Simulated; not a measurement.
Reactions of `C=CSBO`.

Isolated molecules relaxed with PBE0-D4/def2-TZVP; ΔE leaves out vibrations. CCSD(T)/CBS is the MP2 limit (def2-TZVPP, def2-QZVPP) plus CCSD(T) − MP2 in def2-TZVPP, frozen cores. This one scheme is used for every species. Functionals use def2-TZVPP. One conformer a species, not always the lowest.

| reaction | ωB97M-V (eV) |
| --- | --- |
| `C=CSBO` + `BS` → `OBBS` + `C=CS` | 0.96 |
| `C=CSBO` + H₂S → `OBS` + `C=CS` | -0.04 |
| `C=CSBO` + `[SiH3]N[SiH3]` → `OBN([SiH3])[SiH3]` + `C=CS` | -0.48 |
| `C=CSBO` + `C#C` → `C#CBO` + `C=CS` | 0.18 |
| `C=CSBO` + `CCN` → `C=CNCC` + `OBS` | -0.19 |
| `C=CSBO` + H₂O → `OBO` + `C=CS` | -0.76 |

Problem. Give the CCSD(T)/CBS values in the same order. (Best estimate.)

Solution. The calculation gave: 0.96, -0.02, -0.45, 0.20, -0.12, -0.67 eV.

Largest T1 diagnostic: 0.016, for `OBBS`.

Wall times of runs on species here: PBE0-D4/def2-TZVP vibrational analysis (10 runs), 0.8 s to 2.8 min each. They ran on 2 to 4 threads of various AMD EPYC, Arm Neoverse and Intel Xeon processors (where recorded). Some shared hosts; development build.
